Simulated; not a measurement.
Isolated molecules relaxed with PBE0-D4/def2-TZVP; ΔE leaves out vibrations. CBS: MP2 limit from def2 TZ/QZ plus the TZ coupled-cluster correction, frozen cores. This one scheme is used for every species. Functionals use def2-TZVPP. def2 core potentials past Kr. For Sn outer-core shells are correlated without core-valence functions, which leaves a few kJ/mol of doubt a bond. Each species was taken in one conformer, which may not be the lowest.

Reaction (redistribution): `O[Si](O)(O)[O][Sn]([Cl])([Cl])[Cl]` + `C#C[SiH2]F` → `C#[C][Sn]([Cl])([Cl])[Cl]` + `O[Si](O)(O)O[SiH2]F`

`O[Si](O)(O)[O][Sn]([Cl])([Cl])[Cl]`:

```xyz
12

O     1.282   -0.180   -1.924
Si    0.332    0.571   -0.841
O     1.237    0.890    0.481
O    -0.299    1.870   -1.593
O    -0.883   -0.344   -0.247
Sn   -0.892   -1.240    1.462
Cl   -1.191    0.277    3.150
Cl    1.001   -2.483    1.786
Cl   -2.704   -2.639    1.403
H     1.024   -0.127   -2.845
H     2.159    1.120    0.365
H    -1.066    2.284   -1.196
```

`C#C[SiH2]F`:

```xyz
7

C    -0.778   -0.279    1.783
C    -0.299   -0.111    0.689
Si    0.405    0.186   -0.959
F     1.136   -1.140   -1.463
H    -1.199   -0.432    2.750
H    -0.676    0.509   -1.915
H     1.411    1.267   -0.885
```

`C#[C][Sn]([Cl])([Cl])[Cl]`:

Cartesian coordinates in Å:
```
C -1.358 -1.680 -0.540
C -0.624 -0.771 -0.247
Sn 0.625 0.774 0.249
Cl 1.848 1.447 -1.571
Cl 2.089 0.140 1.897
Cl -0.571 2.576 1.011
H -2.008 -2.485 -0.799
```

`O[Si](O)(O)O[SiH2]F`:

```xyz
12

O     0.850    1.771    0.567
Si   -0.409    0.877    0.057
O    -1.827    1.216    0.783
O    -0.616    1.152   -1.532
O    -0.005   -0.659    0.406
Si    0.960   -1.904    0.029
F     0.193   -2.856   -0.995
H     0.869    2.690    0.300
H    -1.956    0.904    1.680
H    -1.472    0.939   -1.907
H     1.217   -2.689    1.252
H     2.195   -1.442   -0.639
```

| level | ΔE (kcal/mol) | difference from CCSD(T)/CBS |
| --- | --- | --- |
| B97M-V | -11.9 | 2.0 |
| r2SCANh-D4 | -13.1 | 0.8 |
| CAM-B3LYP-D4 | -14.4 | -0.5 |
| B2PLYP | -14.8 | -0.9 |
| PBE-QIDH | -15.3 | -1.4 |
| PBE | -12.1 | 1.8 |
| revPBE | -12.4 | 1.5 |
| r2SCAN | -12.7 | 1.2 |
| CAM-B3LYP | -15.3 | -1.4 |
| HF/def2-SVP | -16.1 | -2.2 |
| MP2/def2-SVP | -11.7 | 2.2 |
| MP2/def2-TZVPP | -15.7 | -1.8 |
| CCSD/def2-TZVPP | -16.0 | -2.1 |
| CCSD(T)/def2-TZVPP | -15.2 | -1.3 |
| SCS-MP2/def2-QZVPP | -15.2 | -1.3 |
| HF/CBS(def2) | -18.3 | -4.4 |
| CCSD(T)/CBS | -13.9 | 0 |

Largest T1 diagnostic among the species: 0.012.

From BLYP to BHLYP (50 % exact exchange), in def2-TZVPP and without D4, ΔE moves by −3.1 kcal/mol. In def2-TZVPP, CCSD(T) changes the Hartree–Fock value by +3.1 kcal/mol (the triples alone add +0.8 kcal/mol) and MP2 changes it by +2.5 kcal/mol. The D4 term adds +1.2 kcal/mol with B3LYP and +0.8 kcal/mol with PBE0; it sums over pairs of atoms, weighted by their polarisabilities, and B3LYP, whose exchange is more repulsive, gets the larger term.

B3LYP here is the variant with VWN-RPA as its local correlation; programs differ in this.

CCSD(T)/CBS has its own doubt, a few kJ/mol and more with outer-core shells, so smaller differences from it don't rank the levels.

Wall-clock times of runs on species here (7 to 12 atoms): PBE0-D4/def2-TZVPP single point (4 runs), 3.1 to 20 s each on 2 to 5 threads, plus one NVIDIA H100 GPU for 2 of the runs; CCSD(T)/def2-QZVPP single point, 8.5 s on one NVIDIA H100 GPU, with 2 threads; B3LYP-D4/def2-TZVPP single point (4 runs), 4.2 to 15 s each on 2 to 5 threads, plus one NVIDIA H100 GPU for 2 of the runs; B97M-V/def2-TZVPP single point (4 runs), 7.5 to 16 s each on 2 to 5 threads, plus one NVIDIA H100 GPU for 2 of the runs; CCSD(T)/def2-TZVPP single point (4 runs), 27 s to 3.1 min each on 2 to 5 threads, plus one NVIDIA H100 GPU for 2 of the runs; PBE0-D4/def2-TZVP vibrational analysis (3 runs), 2.9 to 4.4 min each on 2 to 5 threads, plus one NVIDIA H100 GPU for one of the runs. The processor was AMD EPYC 7R13 (where recorded). Some hosts and some GPUs were shared, and the program was a development build.
